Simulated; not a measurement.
Series Nb(Se)X3: binding per atom (eV) at several levels, gas phase, relaxed structures. Core potentials for Nb in the def2 sets, no spin–orbit coupling. Binding counts from free atoms in the multiplicity of their measured ground term, without zero-point energy. Names give formal oxidation states. A dash marks a value that wasn't run or was left out as unsound. The structures are stationary points that may keep the symmetry of their start. Remarks come from the PBE and PBE0 runs and from stability tests at other levels; not every state was tested.

```
                   species    state            geometry  PBE-D4/def2-SVP  PBE-D4/def2-TZVP  revPBE-D4/def2-TZVP  r2SCAN-D4/def2-TZVP  PBE0-D4/def2-SVP  PBE0-D4/def2-TZVP                        remarks
                    NbSeF3  singlet  r2SCAN-D4/def2-SVP             5.04              4.90                 4.71                 4.69              4.62               4.53                              –
                   NbSeBr3  singlet    PBE0-D4/def2-SVP             3.68              3.64                 3.49                 3.51              3.42               3.40  restricted SCF unstable in HF
      NbSe(OH)3 (NbSeO3H3)  singlet  r2SCAN-D4/def2-SVP             4.48              4.43                    –                 4.28              4.21               4.18                              –
NbSe(OSiH3)3 (NbSi3SeO3H9)  singlet     PBE-D4/def2-SVP             3.85              3.84                 3.75                 3.81              3.73               3.73                              –
  NbSe(OEt)3 (C6H15NbO3Se)  singlet  r2SCAN-D4/def2-SVP             4.39              4.34                 4.23                 4.24              4.28               4.23                              –
```

Task: Estimate the rows for NbSeCl3 (singlet, PBE0-D4/def2-SVP geometry); NbSe(SMe)3 (C3H9NbS3Se) (singlet, PBE-D4/def2-SVP geometry).

Result: 
```csv
species,state,geometry,PBE-D4/def2-SVP,PBE-D4/def2-TZVP,revPBE-D4/def2-TZVP,r2SCAN-D4/def2-TZVP,PBE0-D4/def2-SVP,PBE0-D4/def2-TZVP,remarks
NbSeCl3,singlet,PBE0-D4/def2-SVP,4.02,3.96,3.82,3.82,3.75,3.72,restricted SCF unstable in HF
NbSe(SMe)3 (C3H9NbS3Se),singlet,PBE-D4/def2-SVP,3.97,3.96,–,3.86,3.86,3.84,–
```

Timing: 83 timed runs behind this (inputs of 5 to 26 atoms) needed 1 s to 3 min of wall time each (median 16 s), on 2 to 4 threads of various AMD EPYC, Arm Neoverse and Intel Xeon processors. Of these: revPBE-D4/def2-TZVP single point (5 runs, 5 to 26 atoms), 1.8 to 13 s each on 2 to 4 threads; PBE0-D4/def2-SVP relaxation (2 runs, 5 atoms), 9.5 to 29 s each on 2 to 4 threads; PBE0-D4/def2-TZVP single point (15 runs, 5 to 26 atoms), 3.8 s to 1.7 min each on 2 to 4 threads; PBE-D4/def2-SVP relaxation (2 runs, 17 atoms), 39 to 55 s each on 4 threads. This isn't a like-for-like benchmark. The hosts were shared with other jobs. The program was a development build.
